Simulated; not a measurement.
Bonds to the group Y in adamantane-like cage (HSn)3(YSn)S6. All species are isolated molecules in the gas phase. Each species was relaxed from one start; no search for lower structures was made at this level. In the def2 sets, heavy atoms carry core potentials. Strings in code marks are SMILES.

The HOMO–LUMO gap from two functionals at the same geometries (PBE0-D3(BJ)/def2-SVP), both: PBE-D3(BJ)/def2-SVP and CAM-B3LYP-D3(BJ)/def2-SVP.

```json
[
 {"species": "Y = methyl", "PBE-D3(BJ)/def2-SVP (eV)": "3.47", "CAM-B3LYP-D3(BJ)/def2-SVP (eV)": "7.76"},
 {"species": "Y = isopropyl (adamantane-like cage (HSn)3(isopropylSn)S6)", "PBE-D3(BJ)/def2-SVP (eV)": "3.46", "CAM-B3LYP-D3(BJ)/def2-SVP (eV)": "7.74"},
 {"species": "Y = n-butyl", "PBE-D3(BJ)/def2-SVP (eV)": "3.46", "CAM-B3LYP-D3(BJ)/def2-SVP (eV)": "7.75"},
 {"species": "Y = vinyl (adamantane-like cage (HSn)3(vinylSn)S6)", "PBE-D3(BJ)/def2-SVP (eV)": "3.44", "CAM-B3LYP-D3(BJ)/def2-SVP (eV)": "7.73"},
 {"species": "Y = allyl (adamantane-like cage (HSn)3(allylSn)S6)", "PBE-D3(BJ)/def2-SVP (eV)": "3.39", "CAM-B3LYP-D3(BJ)/def2-SVP (eV)": "7.50"},
 {"species": "Y = benzyl (adamantane-like cage (HSn)3(benzylSn)S6)", "PBE-D3(BJ)/def2-SVP (eV)": "3.28", "CAM-B3LYP-D3(BJ)/def2-SVP (eV)": "7.12"}
]
```

Over these rows, drawn at random from the members with no instability flagged (it was tested for open shells, ions and some series alone), PBE minus CAM-B3LYP-D3(BJ): mean -4.18 eV, from -4.29 eV to -3.84 eV.
